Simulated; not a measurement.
# Abstraction of Br: AlHBr2 + AlBr2 → AlHBr + AlBr3

Species: AlHBr2 `[Br][AlH][Br]`, singlet; AlBr2 `[Br][Al][Br]`, doublet; AlHBr `[AlH][Br]`, doublet; AlBr3 (aluminum bromide) `[Br][Al]([Br])[Br]`, singlet. A radical takes Br: the energy is the difference in strength between two Al–Br bonds in different surroundings.

Shapes, held fixed at every level: PBE0-D4/def2-TZVP. Programs: an electronic-structure code. The zero-point and thermal change to 298 K, harmonic and unscaled (PBE0-D4/def2-TZVP), is -2.1 kJ/mol.

(1) Estimate ΔH(298 K) of this reaction.

## Answers

(1) The highest level, CCSD(T)/def2-TZVPP, gives ΔH(298 K) = +12.2 kJ/mol; the levels span +12.2 to +15.9. The column of differences is taken from that level and isn't an error. No measured value is set beside it here. Open shells run unrestricted. Relativity is left out for Br. Outer-core shells of Br are correlated, in sets that cover them unevenly. Core time is wall time times threads, on shared x86 and Arm servers, and rough.

| level | kind | ΔH(298 K) (kJ/mol) | less CCSD(T)/def2-TZVPP | core time (sum over the molecules) |
| --- | --- | --- | --- | --- |
| HF/def2-SVP | Hartree–Fock | +13.6 | +1.4 | – |
| HF/def2-TZVPP | Hartree–Fock | +13.6 | +1.4 | – |
| SPW92/def2-TZVPP | LDA | +15.9 | +3.7 | 11 s |
| B3LYP-D4/def2-TZVPP | global hybrid | +14.7 | +2.5 | 49 s |
| BHLYP-D4/def2-TZVPP | global hybrid | +12.9 | +0.7 | 38 s |
| CCSD(T)/def2-SVP | coupled cluster or CI | +12.2 | 0.0 | 58 s |
| CCSD(T)/def2-TZVPP | coupled cluster or CI | +12.2 | 0.0 | 9.4 min |

Cost: 24 timed runs behind this (inputs of 3 to 4 atoms) took 0.75 s to 1.8 min of wall time each (median 6 s), on 2 to 4 threads of Arm Neoverse V1 (where recorded). For example: BHLYP-D4/def2-TZVPP single point (4 runs), 2.4 to 6 s each; PBE0-D4/def2-TZVP vibrational analysis (4 runs), 25 to 98 s each. The times give a sense of scale, and aren't a controlled comparison. Some hosts were shared, so the times are rough. The program was a development build.
